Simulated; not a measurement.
Reactions of CH5BOSi, SMILES `[SiH3]B1CO1`.

Program: an electronic-structure code. Geometries: PBE0-D4/def2-TZVP. ΔE: electronic, gas phase. CCSD(T)/CBS adds triple-zeta CCSD(T) − MP2 to the extrapolated MP2 energy (def2 sets, frozen cores). This one scheme is used for every species. For Se outer-core shells are correlated without core-valence functions, which leaves a few kJ/mol of doubt a bond. Scalar relativity is left out up to krypton. One conformer a species, not always the lowest.

```csv
reaction,CCSD/CBS(def2) (eV),CCSD(T)/CBS(def2) (eV)
`[SiH3]B1CO1` + `OCS` → `OCS[SiH3]` + `B1CO1`,-0.68,-0.70
`[SiH3]B1CO1` + `C[Se]P` → `C[Se]B1CO1` + `[SiH3]P`,-0.71,-0.72
`[SiH3]B1CO1` + `C[SiH]1[AlH][SiH2]1` → `[SiH3]C[SiH]1[AlH][SiH2]1` + `B1CO1`,-0.12,-0.13
`[SiH3]B1CO1` + `NC(O)(F)F` → `NC(F)(F)O[SiH3]` + `B1CO1`,-0.96,-0.94
`[SiH3]B1CO1` + `N=CCCl` → `B1CO1` + `N=C([SiH3])CCl`,0.08,0.07
`[SiH3]B1CO1` + `F[CH]([AlH2])[SiH3]` → `F[CH]([AlH2])[SiH2][SiH3]` + `B1CO1`,-0.08,-0.09
`[SiH3]B1CO1` + `BNCC` → `BB1CO1` + `CCN[SiH3]`,1.10,1.14
`[SiH3]B1CO1` + `O[Si]S` → `[SiH3]O[Si]S` + `B1CO1`,-1.13,-1.10
```

Largest T1 diagnostic: 0.016, for `BB1CO1`.

Wall-clock times of runs on species here (5 to 14 atoms): PBE0-D4/def2-TZVP relaxation (20 runs), 10 s to 1.9 min each; PBE0-D4/def2-TZVP vibrational analysis (15 runs), 29 s to 5 min each. They ran on 2 to 4 threads of various AMD EPYC, Arm Neoverse and Intel Xeon processors (where recorded). Some hosts were shared, and the program was a development build.
